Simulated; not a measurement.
Reaction: CH3Si (SMILES C[Si], doublet) → CH3Si (SMILES [CH]=[SiH2], doublet)
Each species at its own B3LYP-D3(BJ)/def2-TZVP minimum.

Total energies in hartree. Open shells are spin-unrestricted; no spin-orbit coupling. Correlated methods leave the cores frozen. No relativity. The UHF reference of CH3Si (C[Si], doublet) is spin-contaminated (<S^2> up to 0.04 over the pure value in the sets run). The UHF reference of CH3Si ([CH]=[SiH2], doublet) is spin-contaminated (<S^2> up to 0.40 over the pure value in the sets run).

```tsv
species	HF/cc-pV(T+d)Z	CCSD(T)/cc-pV(T+d)Z	HF/cc-pV(Q+d)Z	CCSD(T)/cc-pV(Q+d)Z	CCSDT(Q)/cc-pV(T+d)Z
1: CH3Si (SMILES C[Si], doublet)	-328.50079	-328.80231	-328.50575	-328.82137	-328.80377
2: CH3Si (SMILES [CH]=[SiH2], doublet)	-328.45500	-328.74784	-328.46117	-328.76914	-328.75101
```

### Question
Work out the isomerisation energy (enthalpy at 298 K, B3LYP-D3(BJ) rigid-rotor harmonic-oscillator terms) in kcal/mol: take Hartree-Fock from cc-pV(Q+d)Z, extrapolate the CCSD(T) correlation energy as X^-3 (X = 3, 4), and add CCSDT(Q) - CCSD(T) in cc-pV(T+d)Z. The further terms named in the bracket sum to -0.00654 hartree. 1 hartree = 627.51 kcal/mol.

### Answer

Species 1: correlation (64·(-0.31562) - 27·(-0.30152))/37 = -0.32591; step -0.00146; E1 = -328.50575 + (-0.32591) + (-0.00146) = -328.83312
Species 2: correlation (64·(-0.30797) - 27·(-0.29284))/37 = -0.31901; step -0.00317; E2 = -328.46117 + (-0.31901) + (-0.00317) = -328.78335
-1·E1 +1·E2 -0.00654 = 0.04323 hartree = 27.1 kcal/mol.
